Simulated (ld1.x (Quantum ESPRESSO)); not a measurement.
## Scattering properties, ultrasoft potential for P

```json
{
  "Element": "P",
  "Generator": "ld1.x (Quantum ESPRESSO) 7.5",
  "Type": "ultrasoft",
  "Functional": "PBE",
  "Relativity": "fully relativistic",
  "Frozen core": "[Ne]",
  "Valence charge": "5",
  "Reference configuration": "3s2 3p1 (charge +2)",
  "Partial waves": "3s (bound): rcut 1.35, rcutus 1.80 bohr; 3s channel at -0.4 Ry: rcut 1.35, rcutus 1.80 bohr; 3p (bound): rcut 1.55, rcutus 2.10 bohr; 3p channel at -0.45 Ry: rcut 1.55, rcutus 2.10 bohr",
  "Local potential": "all-electron potential smoothed inside 1.90 bohr (lloc = -1)",
  "Core correction": "a·sin(br)/r model core inside 1.65 bohr",
  "Augmentation charge": "built from norm-conserving waves at rcut, not smoothed further"
}
```

Open shells are filled in proportion to 2j + 1 (rel_dist='average').

The phase is arctan(r·u′/u) with u = r·R(r), unwrapped; energies in Ry, scanned from -4 to 5 Ry. A pole is an energy at which the radial function vanishes at the test radius. The pseudo phase is shifted by a multiple of π to meet the all-electron one at the reference energy, and phase errors are pseudo minus all-electron; the curves can meet again beyond the range given. Levels narrower than the energy grid can be missing from the lists of poles.

Question: For each channel, where are the poles, and over which energies does the pseudopotential scatter like the atom?

Answer:

| channel | radius (bohr) | reference energy (Ry) | poles, all-electron | poles, pseudo | unbroken range about the reference energy with phases within 0.05 rad | phase error 1 Ry above the reference energy (rad) |
| --- | --- | --- | --- | --- | --- | --- |
| s | 2.31 | -2.50 | -1.45 | -1.45 | the whole range | -0.000 |
| p1/2 | 2.31 | -1.79 | -0.46 | -0.46 | below 3.1 | -0.000 |
| p3/2 | 2.31 | -1.78 | -0.44 | -0.44 | below 3.1 | -0.000 |

Phases in the s channel:

```csv
E (Ry),all-electron,pseudo
-4.00,1.126,1.125
-3.52,0.932,0.932
-3.04,0.285,0.284
-2.56,-0.967,-0.967
-2.08,-1.388,-1.388
-1.60,-1.540,-1.540
-1.12,-1.625,-1.625
-0.64,-1.686,-1.686
-0.16,-1.742,-1.742
0.32,-1.802,-1.802
0.80,-1.878,-1.877
1.28,-1.992,-1.990
1.76,-2.197,-2.190
2.24,-2.645,-2.627
2.72,-3.468,-3.443
3.20,-4.057,-4.046
3.68,-4.317,-4.314
4.16,-4.448,-4.448
4.64,-4.527,-4.529
```

Cost: the run behind this needed 2.7 s of wall time on one thread (processor not recorded).
